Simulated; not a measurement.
Reactions of `C[N](C)[Sc]([F])[N](C)C`.

Gas-phase electronic energies from the program, PBE0-D4/def2-TZVP geometries. CBS: MP2 limit from def2 TZ/QZ plus the TZ coupled-cluster correction, frozen cores. This one scheme is used for every species. DFT in def2-TZVPP. B3LYP here is the variant with VWN-RPA as its local correlation; programs differ in this. def2 core potentials past Kr. For Br, Ga, Hf, Sc, Sn outer-core shells are correlated without core-valence functions, which leaves a few kJ/mol of doubt a bond. Scalar relativity is left out up to krypton. Each species was taken in one conformer, which may not be the lowest.

```tsv
reaction	CCSD(T)/CBS(def2) (kcal/mol)
`C[N](C)[Sc]([F])[N](C)C` + `CC(C)[O][Sn][Cl]` → `C[N](C)[Sc]([Cl])[N](C)C` + `CC(C)[O][Sn][F]`	5.0
`C[N](C)[Sc]([F])[N](C)C` + dimethylamine → `C[N](C)[Sc]([N](C)C)[N](C)C` + H–F	?
`C[N](C)[Sc]([F])[N](C)C` + `[SiH3][O][Sn][Cl]` → `C[N](C)[Sc]([F])[O][SiH3]` + `C[N](C)[Sn][Cl]`	-16.6
`C[N](C)[Sc]([F])[N](C)C` + NH₃ → `C[N](C)[Sc]([NH2])[N](C)C` + H–F	31.0
`C[N](C)[Sc]([F])[N](C)C` + `[CH3][Hf]([Cl])([Br])[O][SiH3]` → `C[N](C)[Sc]([F])[O][SiH3]` + `C[N](C)[Hf]([CH3])([Cl])[Br]`	-4.6
`C[N](C)[Sc]([F])[N](C)C` + silanol → `C[N](C)[Sc]([F])[O][SiH3]` + dimethylamine	?
`C[N](C)[Sc]([F])[N](C)C` + `C[N](C)[Ga]([Cl])[Cl]` → `C[N](C)[Sc]([N](C)C)[N](C)C` + `[F][Ga]([Cl])[Cl]`	?
`C[N](C)[Sc]([F])[N](C)C` + HCl → `C[N](C)[Sc]([Cl])[N](C)C` + H–F	-1.7
`C[N](C)[Sc]([F])[N](C)C` + `CS[SiH](N)[SiH3]` → `C[N](C)[Sc]([NH2])[N](C)C` + `CS[SiH](F)[SiH3]`	12.0
```

Problem. Fill in the missing values. (Best estimate.)

Solution. The calculation gave: `C[N](C)[Sc]([F])[N](C)C` + dimethylamine → `C[N](C)[Sc]([N](C)C)[N](C)C` + H–F: +30.9 kcal/mol; `C[N](C)[Sc]([F])[N](C)C` + silanol → `C[N](C)[Sc]([F])[O][SiH3]` + dimethylamine: -24.6 kcal/mol; `C[N](C)[Sc]([F])[N](C)C` + `C[N](C)[Ga]([Cl])[Cl]` → `C[N](C)[Sc]([N](C)C)[N](C)C` + `[F][Ga]([Cl])[Cl]`: +27.6 kcal/mol.

Largest T1 diagnostic: 0.017, for `C[N](C)[Sn][Cl]`.

Wall times of runs on species here (2 to 28 atoms): PBE0-D4/def2-TZVPP single point (20 runs), 0.15 to 8 s each on 2 to 4 threads, plus one NVIDIA H100 GPU for 10 of the runs; PBE0-D4/def2-TZVP vibrational analysis (12 runs), 1.2 s to 3.4 min each on 2 to 4 threads, plus one NVIDIA H100 GPU for 3 of the runs. They ran on various AMD EPYC, Arm Neoverse and Intel Xeon processors (where recorded). Some hosts and some GPUs were shared with other jobs. The program was a development build.
